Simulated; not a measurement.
Eight cases of atomisation energy with Al to Br (electronic energies, kJ/mol), geometries: B3LYP-D3(BJ)/def2-TZVP. Functionals by the program in def2-TZVPD; columns hold the difference against the high level (AFQMC by cisd_afqmc): A = CCSD(T)/CBS(cc-pV(T+d)Z,cc-pV(Q+d)Z) + [CCSDT(Q) - CCSD(T)]/cc-pV(D+d)Z + core + X2C; B = CCSD(T)/CBS(cc-pVTZ,cc-pVQZ) + [CCSDT(Q) - CCSD(T)]/cc-pVDZ. The cases were drawn at random from those of this class that have a high level and all functionals, leaving out states under which another spin lies or may lie. Left out are anions, K, Ca, elements past Kr, ionisation of Li, Na and Mg, pi-pi* triplets of linear molecules and other triplets made from a closed-shell parent. Runs that doubt their state, and full CI more than 15 mEh from coupled cluster, are set aside; a case stays where another high level and all functionals remain. AFQMC serves as high level only in triple zeta or larger, with a steady walk, a bar under 0.8 kcal/mol and agreement with other high levels or trials where they ran; where none ran, an unstable determinant or (outside 3d species) a high T1 diagnostic also bars it, so strongly correlated cases are thinned. No case was kept or dropped by the size of a functional's miss. Each difference is the functional minus the high level; affinities count positive where energy is released, gaps as the second state minus the first. Open shells are spin-unrestricted; no spin-orbit coupling. Cores are frozen in correlated methods (noble-gas shells, and filled d and f shells in the p block). Rows without X2C or -DK are non-relativistic. CBS(X,Y): correlation extrapolated as X^-3, Hartree-Fock from the larger set. A bracket is a step between two methods taken in the basis named. Functionals run without relativity, which enters their misses. 'core' is core correlation in cc-pwCVTZ (1s frozen past Ne), 'X2C' scalar relativity in cc-pVTZ-DK, both at CCSD(T). Where a partner has so few electrons that a lower coupled-cluster level is exact, that level stands in. Spin-orbit terms, left out, reach several kcal/mol for Br and I, and more for heavier atoms.

| case | level | value |
|---|---|---|
| CH3GeO (SMILES O=[C][GeH3], doublet) | B | 1945.1 |
| H3SiO2 (SMILES O[SiH]O, doublet) | A | 2131.1 |
| H4GeNO (SMILES [NH2][GeH2][O], doublet) | B | 2025.7 |
| CH6AlN (SMILES C[NH][AlH2]) | A | 2958.2 |
| C2H5Ga (SMILES C=[CH][GaH2]) | B | 2700.1 |
| H2GeOBr (SMILES [OH][GeH][Br], doublet) | B | 1400.8 |
| SiP2H6 (SMILES P[SiH2]P) | A | 2476.9 |
| GaO2H5 (SMILES O.[OH][GaH2]) | B | 2443.3 |

**Question.** Predict the difference of PBE, r2SCAN, wB97M-V for each case and sum up.

**Answer.** 
| case | PBE | r2SCAN | wB97M-V |
|---|---|---|---|
| CH3GeO (SMILES O=[C][GeH3], doublet) | 56.3 | 24.7 | 1.9 |
| H3SiO2 (SMILES O[SiH]O, doublet) | 4.6 | -6.6 | -17.5 |
| H4GeNO (SMILES [NH2][GeH2][O], doublet) | 19.2 | -4.3 | -8.5 |
| CH6AlN (SMILES C[NH][AlH2]) | 2.1 | -19.0 | 2.1 |
| C2H5Ga (SMILES C=[CH][GaH2]) | 24.9 | 11.5 | 5.3 |
| H2GeOBr (SMILES [OH][GeH][Br], doublet) | 14.1 | 9.3 | -23.2 |
| SiP2H6 (SMILES P[SiH2]P) | -26.7 | -11.7 | 21.0 |
| GaO2H5 (SMILES O.[OH][GaH2]) | -32.1 | -29.0 | -30.0 |
PBE: mean +7.8, mean absolute 22.5, median absolute 22.1, largest +56.3; r2SCAN: mean -3.1, mean absolute 14.5, median absolute 11.6, largest -29.0; wB97M-V: mean -6.1, mean absolute 13.7, median absolute 13.0, largest -30.0 kJ/mol. PBE lies above in 6 and below in 2 of the eight.
